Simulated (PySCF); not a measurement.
## Spin states and ions at one geometry of [Ta(NC)4]−

PySCF 2.14.0, UKS B3LYP, Ta def2-SVP with ECP60, N def2-SVP, C def2-SVP; non-relativistic Hamiltonian with scalar-relativistic core potentials where named; density fitting; no spin-orbit coupling; singlets restricted, open shells unrestricted. The geometry is relaxed for charge -1, triplet, vacuum:

```xyz
9

Ta    0.0000    0.0000    0.0000
N     1.1865    1.1865    1.1865
C     1.8724    1.8724    1.8724
N    -1.1865   -1.1865    1.1865
C    -1.8724   -1.8724    1.8724
N     1.1865   -1.1865   -1.1865
C     1.8724   -1.8724   -1.8724
N    -1.1865    1.1865   -1.1865
C    -1.8724    1.8724   -1.8724
```

Energies count from the relaxed state; an electron taken off or put on is at rest in vacuum. Charges and spins are Mulliken's.

```tsv
state	energy (eV)	spin squared	charge on Ta1 (e)	spin on Ta1 (e)	dipole about the centre of mass (D)
charge -1, triplet, vacuum	0.00	2.01	0.97	1.61	0.00
charge -1, singlet, vacuum	0.90	0.00	0.97	0.00	0.00
charge -1, quintet, vacuum	4.97	6.04	0.84	1.90	4.90
charge 0, doublet, vacuum	3.53	0.75	1.33	0.86	0.00
```

**Question.** What does the state charge 0, quartet, vacuum give?

**Answer.** energy (eV) 6.57, spin squared 3.78, charge on Ta1 (e) 1.14, spin on Ta1 (e) 1.62, dipole about the centre of mass (D) 0.34.

With an electron taken off (doublet, the lower of the two states computed) the charges change, summed by element, by Ta +0.36 e, N -0.08 e, C +0.72 e. The vertical ionisation energy is 3.53 eV, against −ε(HOMO) = 1.60 eV over both spins of the relaxed state. The level lies 1.9 eV too high, as is usual for semilocal functionals and global hybrids, which keep a self-interaction error.

Open shells may have lower solutions than those found. Hard to converge, so the more doubtful: charge 0, quartet, vacuum.

Time and hardware: 6 timed runs behind this (inputs of 9 atoms) took 1.8 to 22 s of wall time each (median 11 s), on 4 threads of AMD EPYC 9R45 (Zen 5). The hosts were shared with other jobs.
